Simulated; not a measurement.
A set of 12 reactions (isomerisation), with CCSD(T)/CBS values in kJ/mol:

| reaction | ΔE |
| --- | --- |
| `CS[Si]N` → `SC1N[SiH2]1` | 201.2 |
| `C[Si]N(C)C` → `CC(=N)C[SiH3]` | -8.0 |
| `COB(C)F` → `OCCBF` | 178.4 |
| `BNC` → `CBN` | -74.6 |
| `CC1BC1` → `CB1CC1` | -54.7 |
| `CC(C)[NH][Hf]([Cl])([Cl])[NH]C(C)C` → `CC[N](CC)[Hf]([Cl])([Cl])[N](C)C` | 72.9 |
| `COBCN` → `CBOCN` | -39.9 |
| `[CH3][Ge]([CH3])([F])[Cl]` → `C[CH](Cl)[GeH2][F]` | 202.9 |
| `CC[C@@H]1CCC[C@H]1C` → `C=CCCCCCC` | 79.8 |
| `C=C(O)[SiH3]` → `[SiH3]C1CO1` | 69.0 |
| `CN(C)N` → `CC(N)N` | -131.7 |
| `[NH2][GeH2][SiH2]Cl` → `Cl[SiH2][NH][GeH3]` | -68.4 |

Calculated with an electronic-structure code (gas phase, PBE0-D4/def2-TZVP geometries, no zero-point term in ΔE). CCSD(T)/CBS adds triple-zeta CCSD(T) − MP2 to the extrapolated MP2 energy (def2 sets, frozen cores). This one scheme is used for every species. DFT in def2-TZVPP. B3LYP here is the variant with VWN-RPA as its local correlation; programs differ in this. def2 core potentials past Kr. For Ge, Hf outer-core shells are correlated without core-valence functions, which leaves a few kJ/mol of doubt a bond. Scalar relativity is left out up to krypton. Each species was taken in one conformer, which may not be the lowest.

Task: Give the mean, mean absolute and largest difference (level minus CCSD(T)/CBS, kJ/mol) for: r2SCAN-D4, B3LYP-D4, B2PLYP, PBE0, B3LYP, HF/def2-TZVPP, MP2/def2-TZVPP, SCS-MP2/def2-TZVPP, CCSD/def2-TZVPP, CCSD(T)/def2-TZVPP, HF/def2-QZVPP, SCS-MP2/def2-QZVPP, HF/CBS(def2), CCSD/CBS(def2). (Estimate.)

Result: Computed: 
| level | mean | mean absolute | largest |
| --- | --- | --- | --- |
| r2SCAN-D4 | -0.9 | 5.1 | -7.9 |
| B3LYP-D4 | 1.0 | 4.9 | -13.0 |
| B2PLYP | -0.1 | 3.3 | -11.5 |
| PBE0 | 0.3 | 4.4 | 12.3 |
| B3LYP | 0.3 | 5.8 | -23.8 |
| HF/def2-TZVPP | -1.1 | 9.3 | -25.7 |
| MP2/def2-TZVPP | -0.9 | 5.0 | 13.0 |
| SCS-MP2/def2-TZVPP | -1.6 | 4.0 | -8.5 |
| CCSD/def2-TZVPP | 0.2 | 1.6 | 5.2 |
| CCSD(T)/def2-TZVPP | 0.0 | 1.7 | -3.4 |
| HF/def2-QZVPP | -1.4 | 9.4 | -25.4 |
| SCS-MP2/def2-QZVPP | -1.7 | 3.3 | -7.8 |
| HF/CBS(def2) | -1.5 | 9.4 | -25.4 |
| CCSD/CBS(def2) | 0.2 | 1.1 | 2.8 |

The largest T1 diagnostic in the set is 0.014, for `C[Si]N(C)C` (customary mark 0.02).

CCSD(T)/CBS is a level of theory with its own doubt, and the functionals carry their triple-zeta basis error, so these figures describe this set and don't rank the functionals.

Wall-clock times of runs on species here (9 to 27 atoms): PBE0-D4/def2-TZVPP single point (24 runs), 0.85 to 8 s each on 2 to 11 threads, plus one NVIDIA H100 GPU for 4 of the runs; r2SCAN-D4/def2-TZVPP single point (24 runs), 1.5 to 10 s each on 2 to 11 threads, plus one NVIDIA H100 GPU for 4 of the runs; CCSD(T)/def2-QZVPP single point, 47 s on one NVIDIA H100 GPU, with 2 threads; PBE0-D4/def2-TZVP vibrational analysis (12 runs), 28 s to 4 min each on 2 to 4 threads. They ran on various AMD EPYC, Arm Neoverse and Intel Xeon processors (where recorded). Some hosts and some GPUs were shared, so the times are rough. The program was a development build.
